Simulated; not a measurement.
The numbers below are computed, except where a source is named.
La I, 57 electrons, occupied as [Xe] 5d1 6s2. Code: a radial shooting solver on a logarithmic mesh with Libxc functionals. Model: scalar-relativistic Kohn-Sham, LDA (Slater exchange, Perdew-Wang correlation), spin-polarised, spherical densities, finite nucleus; open shells are filled with parallel spins first (spin-orbit coupling, left out, can overturn this in heavy ions); Fermi nuclear charge, rms radius 4.855 fm.

Unscreened Slater integrals over Kohn-Sham orbitals (hartree). They are taken over the spin-up orbitals. Empty in this configuration: 6p.

F0(5d,5d): 0.30637
F2(5d,5d): 0.15423
F4(5d,5d): 0.10020
F0(5d,6s): 0.23788
G2(5d,6s): 0.075311
F0(5d,5p): 0.36897
F2(5d,5p): 0.16692
G1(5d,5p): 0.18748
G3(5d,5p): 0.11500
F0(5d,5s): 0.38122
G2(5d,5s): 0.11341
F0(5d,6p): 0.18904
F2(5d,6p): 0.066526
G1(5d,6p): 0.043484
G3(5d,6p): 0.031300
F0(6s,6s): 0.20804
F0(6s,5p): 0.25941
G1(6s,5p): 0.019282
F0(6s,5s): 0.26327
G0(6s,5s): 0.010583
F0(6s,6p): 0.17498
G1(6s,6p): 0.10446
F0(5p,5p): 0.49846
F2(5p,5p): 0.26790
F0(5p,5s): 0.53301
G1(5p,5s): 0.35577
F0(5p,6p): 0.19923
F2(5p,6p): 0.040139
G0(5p,6p): 0.0070870
G2(5p,6p): 0.0093905
F0(5s,5s): 0.57798
F0(5s,6p): 0.20127
G1(5s,6p): 0.011329
F0(6p,6p): 0.15539
F2(6p,6p): 0.083464

Derived for the open shells (J is the average intra-shell exchange parameter used in DFT+U). 5d: Racah B = F2/49 - 5 F4/441 = 0.002011 hartree, C = 35 F4/441 = 0.007952 hartree, C/B = 3.95, F4/F2 = 0.650, J = (F2 + F4)/14 = 0.01817 hartree.

The calculation behind this took 0.3 s on one thread (processor not recorded).
